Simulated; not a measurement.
`[OH][Zn][N]([SiH3])[SiH3]` + H–F → `[F][Zn][N]([SiH3])[SiH3]` + H₂O at 500 K and 1 bar (ligand exchange at a Zn–O bond).

Isolated molecules relaxed with PBE0-D4/def2-TZVP; ΔE leaves out vibrations. CCSD(T)/CBS is the MP2 limit (def2-TZVPP, def2-QZVPP) plus CCSD(T) − MP2 in def2-TZVPP, frozen cores. This one scheme is used for every species. Scalar relativity is left out up to krypton. Each species was taken in one conformer, which may not be the lowest.

| species | CCSD(T)/CBS energy (Eh) | H − E (kJ/mol) | S (J/(mol·K)) |
| --- | --- | --- | --- |
| `[OH][Zn][N]([SiH3])[SiH3]` | -2490.69892 | 242.6 | 503.5 |
| H–F | -100.39570 | 39.4 | 188.7 |
| `[F][Zn][N]([SiH3])[SiH3]` | -2514.72709 | 209.4 | 478.6 |
| H₂O | -76.37941 | 73.2 | 206.3 |

H − E and S are ideal-gas, rigid-rotor, harmonic terms from PBE0-D4/def2-TZVP, for one conformer and one mirror image of each species. 1 Eh = 2625.50 kJ/mol, R = 8.31446 J/(mol·K).

Task: By hand: ΔE, ΔH, ΔS and ΔG.

Result: ΔE = (-2514.72709) + (-76.37941) − (-2490.69892) − (-100.39570) = -0.01188 Eh = -31.2 kJ/mol. Δ(H − E) = 209.4 + 73.2 − 242.6 − 39.4 = 0.6, so ΔH = -30.6 kJ/mol. ΔS = 478.6 + 206.3 − 503.5 − 188.7 = -7.3 J/(mol·K). ΔG = -30.6 − 500 × (-7.3)/1000 = -27.0 kJ/mol.

Task: By hand: the equilibrium constant, and the temperature at which ΔG would vanish if ΔH and ΔS stayed fixed.

Result: log₁₀ K = −ΔG/(RT ln 10) = 2.8. ΔG = 0 at ΔH/ΔS = 4192 K, far beyond where these terms or the molecules hold.

The number of gas molecules stays the same, so ΔS is small and ΔH decides. A doubt of 5 kJ/mol in ΔE shifts log₁₀ K by 0.5 here. Other conformers and mirror images would add mixing entropy, several J/(mol·K) or more a flexible species. Modes under 60 cm⁻¹, often nearly free rotors, make the harmonic entropy too high. These are equilibria of isolated gas molecules and say nothing of rates. Largest T1 diagnostic: 0.016 (customary marks: 0.02 for closed shells, 0.045 for open ones).

Wall times of runs on species here (2 to 12 atoms): CCSD(T)/def2-TZVPP single point (2 runs), 0.25 to 0.3 s each on 2 threads; CCSD(T)/def2-QZVPP single point (2 runs), 0.75 to 1.4 s each on 2 threads; PBE0-D4/def2-TZVPP single point (4 runs), 0.15 to 3.3 s each on 2 to 4 threads; PBE0-D4/def2-TZVP relaxation (4 runs), 0.76 to 31 s each on 2 to 4 threads; PBE0-D4/def2-TZVP vibrational analysis (4 runs), 0.8 s to 2.6 min each on 2 to 4 threads. They ran on AMD EPYC 9R45 or Intel Xeon 6975P-C (where recorded). Some hosts were shared, and the program was a development build.
